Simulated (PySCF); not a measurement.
Cost against size for one kind of job: GIAO PBE0/def2-SVP NMR shielding, non-relativistic, gas phase in PySCF; work: shieldings, charges and field gradients. Hardware: one thread, Arm Neoverse V1 (aarch64), no GPU, shared host. The host was shared with other jobs, so the times are rough. Peak memory is the resident size of the whole Python process, interpreter and libraries included.

| species (SMILES) | atoms | electrons | basis functions | SCF cycles | wall time | peak memory |
| --- | --- | --- | --- | --- | --- | --- |
| C=C(C#N)[SiH](F)F | 10 | 60 | 117 | 14 | ? | ? |
| C=C(Cl)BBN | 12 | 52 | 118 | 14 | 11 s | 0.63 GiB |
| C[CH2][AlH][O]C | 14 | 48 | 119 | 12 | 8.4 s | 0.61 GiB |
| N#CC[SiH2]S[SiH3] | 13 | 70 | 131 | 14 | 14 s | 0.70 GiB |
| N#C/C=[N]\[GeH2][PH2] | 11 | 78 | 131 | 12 | 13 s | 0.77 GiB |

Problem. Estimate the withheld figures.

Solution. `C=C(C#N)[SiH](F)F`: 8.9 s, 0.62 GiB.
